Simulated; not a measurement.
Kohn–Sham single points on CH6O3Si2, SMILES `O=CO[SiH2][SiH2]O`.

```yaml
crystal:
  periodic: [false, false, false]
  atoms:
    - {symbol: O, position_ang: [-1.513225, 0.352415, 1.103197]}
    - {symbol: C, position_ang: [-1.084494, -0.643647, 1.628760]}
    - {symbol: O, position_ang: [-0.206677, -1.464525, 1.093450]}
    - {symbol: Si, position_ang: [0.379849, -1.173957, -0.497504]}
    - {symbol: Si, position_ang: [0.954489, 1.082886, -0.822041]}
    - {symbol: O, position_ang: [-0.383886, 2.019313, -0.988876]}
    - {symbol: H, position_ang: [-1.390862, -0.970589, 2.631912]}
    - {symbol: H, position_ang: [1.526497, -2.112329, -0.570622]}
    - {symbol: H, position_ang: [-0.686888, -1.630163, -1.426215]}
    - {symbol: H, position_ang: [1.819657, 1.496661, 0.320921]}
    - {symbol: H, position_ang: [1.741929, 1.202954, -2.075871]}
    - {symbol: H, position_ang: [-1.079489, 1.785680, -0.363010]}
basis:
  gaussian: {orbitals: def2-TZVPP}
hamiltonian: {xc: pbe, dispersion: d4}
output: {forces: true, orbitals: {seedname: orbitals}}
```

```sh
$ dft run in.yaml --threads 2 --pin off --events-out ev --progress --plain --max-ram 20480MiB --backend cuda --devices 0, --max-vram 18GiB
```

It prints (some lines left out):

```
Functional definition: PBE
1563 factors; their error is unknown
mean field evaluation 1: about -23009.4233 eV, gradient 8.5e1 eV
mean field evaluation 2: about -22951.8061 eV, gradient 1.9e2 eV
mean field evaluation 4: about -23019.9835 eV, gradient 2.5e1 eV
mean field evaluation 8: about -23021.0678 eV, gradient 2.5e-1 eV
mean field evaluation 16: about -23021.0265 eV, gradient 6.5e-3 eV
mean field -23021.02654051 eV, -846.0071211514 hartree, gradient 3.2e-5 eV, S^2 0.000000; 0 other end points of the search recorded, 0 dependent functions left out
reference -23021.02658737 eV, -846.0071228734 hartree; 32, 32 occupied and 260, 260 virtual orbitals, 1563 factors
Total energy: -23021.32630839 eV, -846.0181374179 hartree
Atom 0 at    -1.513225     0.352415     1.103197 Å, force    -0.497589     1.045730    -0.475459 eV/Å
Atom 1 at    -1.084494    -0.643647     1.628760 Å, force    -0.007516    -0.381123     0.519080 eV/Å
Atom 2 at    -0.206677    -1.464525     1.093450 Å, force     0.384875    -0.660025     0.166076 eV/Å
Atom 3 at     0.379849    -1.173957    -0.497504 Å, force     0.162987     0.171861    -0.314376 eV/Å
Atom 4 at     0.954489     1.082886    -0.822041 Å, force     0.239439    -0.271222     0.058226 eV/Å
Atom 5 at    -0.383886     2.019313    -0.988876 Å, force    -0.100546     0.431613    -0.371335 eV/Å
Atom 6 at    -1.390862    -0.970589     2.631912 Å, force    -0.061313    -0.098920     0.247387 eV/Å
Atom 7 at     1.526497    -2.112329    -0.570622 Å, force     0.117423    -0.119773    -0.000986 eV/Å
Atom 8 at    -0.686888    -1.630163    -1.426215 Å, force    -0.116529    -0.055287    -0.106683 eV/Å
Atom 9 at     1.819657     1.496661     0.320921 Å, force     0.116956     0.034001     0.125743 eV/Å
Atom 10 at     1.741929     1.202954    -2.075871 Å, force     0.083258     0.023461    -0.139153 eV/Å
Atom 11 at    -1.079489     1.785680    -0.363010 Å, force    -0.321445    -0.120316     0.291479 eV/Å
Dipole moment:     0.055605    -0.373457     0.232744 e Å
```

Hardware: 2 threads of an AMD EPYC 7R13 on a shared host and a share of an NVIDIA H100 80 GB. Wall time 2.2 s, peak host memory 0.83 GiB.

The same input with `hamiltonian: {xc: {name: B2PLYP}}` and no forces (abridged; 2.7 s):

```
Functional definition: B2PLYP
mean field evaluation 16: about -23015.8760 eV, gradient 3.5e-4 eV
mean field -23015.87596707 eV, -845.8178410688 hartree, gradient 3.4e-6 eV, S^2 0.000000
14 core orbitals not correlated: weight in the atoms' cores, before any rotation towards them, 1.000 or more for the frozen orbitals, at most 0.000 for the correlated occupied ones
second order -36.46982662 eV of doubles, -0.00000000 eV of singles
Total energy: -23025.72300593 eV, -846.1797130725 hartree
```
